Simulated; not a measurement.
Q: Spin polarisation of the 5f11 shell in neutral einsteinium. Start: [Rn] 5f(up 5.5, down 5.5) 7s2; electrons of 5f are moved from spin down to spin up, other shells keep equal spins. All-electron calculation, scalar-relativistic Kohn-Sham, PBEsol, spin-polarised, spherical densities, finite nucleus; Fermi nuclear charge, rms radius of each element as measured or else 0.836 A^(1/3) + 0.57 fm. Program: a radial shooting solver on a logarithmic mesh with Libxc functionals. Estimate the energy gained and the exchange splitting at a moment of 3 Bohr magnetons.

A: At moment 3 the spin-polarisation energy is -1.238 eV and the 5f exchange splitting 1.650 eV, that is 0.550 eV per Bohr magneton; E = -I m^2/4 would give I = 0.550 eV.

Time and hardware: two timed runs behind this took 0.39 s of wall time each, on one thread (processor not recorded).
